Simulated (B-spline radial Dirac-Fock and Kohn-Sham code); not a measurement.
Level of theory: relaxed Dirac-Fock hole states (ΔSCF) with Breit and QED corrections and a finite nucleus; a radial B-spline solver. Free atoms and ions in their tabulated ground configurations, energies from the vacuum level.

Q: Order these levels by binding energy, lowest first.
A. Np⁴⁺ 4f5/2
B. Cl⁶⁺ 2p3/2
C. Tl⁷⁺ 4d5/2
D. Cm⁺ 4f7/2
E. Yb³⁺ 4d5/2
F. Db 5p1/2

A: E (227.4 eV), B (321.9 eV), A (464.0 eV), F (483.6 eV), D (491.8 eV), C (504.6 eV).

Q: Order these levels by binding energy, lowest first.
A. Hf⁶⁺ 1s
B. Ir⁷⁺ 1s
C. Hs⁺ 2p1/2
D. Tb³⁺ 1s
E. Os⁵⁺ 1s
F. Nd⁵⁺ 1s

A: C (33724.0 eV), F (43644.9 eV), D (52031.8 eV), A (65439.0 eV), E (73945.4 eV), B (76226.0 eV).

Values without a named source are computed, but for edge energies of neutral atoms, which are taken from tables.
